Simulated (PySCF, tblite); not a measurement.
The geometries are computed with GFN2-xTB (gas phase). One conformer each, none proved a minimum here. Atom numbers follow the mapped SMILES. Open shells are treated by occupation alone.

Problem. Rank these C–N bonds from shortest to longest.
A. N6–C7 in `[CH3:1][CH2:2][c:3]1[n:4][n:5][n:6]([CH3:7])[c:8]1[CH3:9]` with C1–C2–C3–N4 -98°
B. N6–C7 in `[CH2:1]=[C:2]([F:3])[c:4]1[cH:5][n:6][cH:7][s:8]1` with C1–C2–C4–C5 180°
C. C8–N9 in `[CH2:1]=[CH:2][CH2:3][SiH2:4][C:5]#[C:6][SiH2:7][C:8]#[N:9]` with C1–C2–C3–Si4 -108°, C2–C3–Si4–C5 -62°

Solution. C (1.145 Å), B (1.282 Å), A (1.431 Å).

- 1.145 Å: drawn triple, cyano carbon to cyano nitrogen
- 1.282 Å: aromatic, pyridine-type nitrogen to aromatic CH next to a ring nitrogen, in a 5-membered ring
- 1.431 Å: drawn single, pyrrole-type nitrogen to N-methyl carbon

Problem. Rank these C–C bonds from shortest to longest.
A. C1–C2 in `[CH:1]=[C:2]([Cl:3])[Cl:4]` (doublet state)
B. C5–C6 in `[O:1]=[CH:2][CH:3]1[O:4][CH2:5][CH2:6][O:7]1` with O1–C2–C3–O4 -14°, C2–C3–O4–C5 -84°, C3–O4–C5–C6 -28°, O4–C5–C6–O7 9°, C5–C6–O7–C3 12°
C. C2–C4 in `[CH2:1]=[C:2]([F:3])[c:4]1[cH:5][n:6][cH:7][s:8]1` with C1–C2–C4–C5 180°
D. C6–C7 in `[O:1]=[S@@:2]1[CH2:3][CH2:4][C@@H:5]([CH2:6][C:7]([F:8])([F:9])[F:10])[CH2:11]1` with C4–C5–C6–C7 -67°, O1–S2–C3–C4 -115°, S2–C3–C4–C5 34°, C3–C4–C5–C6 -172°, C4–C5–C11–S2 44°
E. C2–C3 in `[CH3:1][CH2:2][c:3]1[n:4][n:5][n:6]([CH3:7])[c:8]1[CH3:9]` with C1–C2–C3–N4 -98°
F. C4–C5 in `[CH3:1][P:2]([CH3:3])/[CH:4]=[CH:5]\[P@@H:6]([CH3:7])=[O:8]` with C1–P2–C4–C5 -160°, C4–C5–P6–C7 163°
G. C8–C9 in `[F:1][CH:2]([F:3])[c:4]1[cH:5][cH:6][cH:7][cH:8][cH:9]1` with F1–C2–C4–C5 -61°

Solution. A (1.276 Å), F (1.326 Å), G (1.384 Å), C (1.443 Å), E (1.489 Å), D (1.517 Å), B (1.545 Å).

- 1.276 Å: drawn double, ends: carbon bonded to C and H; carbon bonded to C and 2 Cl
- 1.326 Å: drawn double, both ends alkene CH carbon
- 1.384 Å: aromatic, both ends aromatic CH carbon, in a 6-membered ring
- 1.443 Å: drawn single, vinylic C–F carbon to substituted aromatic carbon
- 1.489 Å: drawn single, benzylic-type carbon to substituted aromatic carbon
- 1.517 Å: drawn single, chain CH2 carbon to CF3 carbon
- 1.545 Å: drawn single, both ends sp3 carbon bound to oxygen, in a 5-membered ring

Problem. Order these C–C–N angles, narrowest first.
A. C2–C4–N5 in `[CH3:1][CH:2]([CH3:3])[c:4]1[n:5][n:6][cH:7][n:8]1[CH3:9]` with C1–C2–C4–N5 -78°
B. N4–C3–C8 in `[CH3:1][CH2:2][c:3]1[n:4][n:5][n:6]([CH3:7])[c:8]1[CH3:9]` with C1–C2–C3–N4 -98°
C. C4–C5–N6 in `[CH2:1]=[C:2]([F:3])[c:4]1[cH:5][n:6][cH:7][s:8]1` with C1–C2–C4–C5 180°

Solution. B (107.6°), C (115.4°), A (125.6°).
